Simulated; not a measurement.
Two isomers of CH3F2GaO: A = `C[O][Ga]([F])[F]`, B = `FC[O][GaH][F]`.

Program: an electronic-structure code. Geometries: PBE0-D4/def2-TZVP. ΔE: electronic, gas phase. CBS: MP2 limit from def2 TZ/QZ plus the TZ coupled-cluster correction, frozen cores. Functionals use def2-TZVPP. B3LYP here is the variant with VWN-RPA as its local correlation; programs differ in this. For Ga outer-core shells are correlated without core-valence functions, which leaves a few kJ/mol of doubt a bond. Scalar relativity is left out up to krypton. One conformer a species, not always the lowest. Close contacts that the SMILES don't draw, and that count in the energies: Ga···F 2.19 Å in `FC[O][GaH][F]`.

A:

Z-matrix (Å, degrees):
```
C
O 1 1.417
H 1 1.095 2 113.3
H 1 1.093 2 109.0 3 -120.8
H 1 1.093 2 109.1 3 120.8
Ga 2 1.750 1 122.4 3 -0.2
F 6 1.729 2 121.3 1 -180.0
F 6 1.739 2 121.5 1 0.1
```

B:

Z-matrix (Å, degrees):
```
C
O 1 1.335
Ga 1 2.509 2 45.7
F 1 1.477 2 105.3 3 10.3
H 1 1.095 2 114.4 3 124.0
H 1 1.095 2 115.3 3 -103.0
F 3 1.750 1 105.4 2 -106.6
H 3 1.539 1 129.7 2 91.9
```

(1) Which is lower in electronic energy at CCSD(T)/CBS, and by how much? (Best estimate.)

(2) Give E(B) − E(A) in kcal/mol with HF/def2-TZVPP, B3LYP-D4, r2SCAN-D4, ωB97M-V, MP2/def2-TZVPP, B3LYP, CCSD(T)/def2-TZVPP. (An estimate is asked.)

(3) Does the order hold for the free energy at 298.15 K (harmonic terms from PBE0-D4)? (Best estimate.)

Largest T1 diagnostic: 0.014.

## Answers

(1) The program gave: A, by 23.6 kcal/mol.

(2) Computed: HF/def2-TZVPP 23.9, B3LYP-D4 22.6, r2SCAN-D4 21.3, ωB97M-V 20.7, MP2/def2-TZVPP 26.0, B3LYP 23.1, CCSD(T)/def2-TZVPP 23.6. None reverses the order clearly.

(3) The calculation gave: Yes: G(B) − G(A) = +22.9 kcal/mol, for one conformer each. Modes under 60 cm⁻¹, often nearly free rotors, make the harmonic entropy too high.

At CCSD(T), def2-SVP lies −0.8 kcal/mol from the extrapolated value and def2-TZVPP +0.0 kcal/mol. Leaving LDA and LC-ωPBE aside and taking each functional with its dispersion term where it has one, the values, not all of them listed here, spread over 3.5 kcal/mol, from B97M-V to B2PLYP. LDA lies −4.0 kcal/mol from PBE without D4.

Wall times of runs on species here (8 atoms): LC-wPBE/def2-TZVPP single point (2 runs), 1.2 to 6.5 s each; r2SCAN-D4/def2-TZVPP single point (2 runs), 1.9 to 9.5 s each; B97M-V/def2-TZVPP single point (2 runs), 3.7 to 15 s each; CCSD(T)/def2-SVP single point (2 runs), 4.2 to 17 s each; PBE0-D4/def2-TZVP relaxation (2 runs), 35 s to 2 min each; PBE0-D4/def2-TZVP vibrational analysis (2 runs), 66 s to 5.2 min each. They ran on 4 threads of Intel Xeon 6975P-C (where recorded). Some hosts were shared, and the program was a development build.
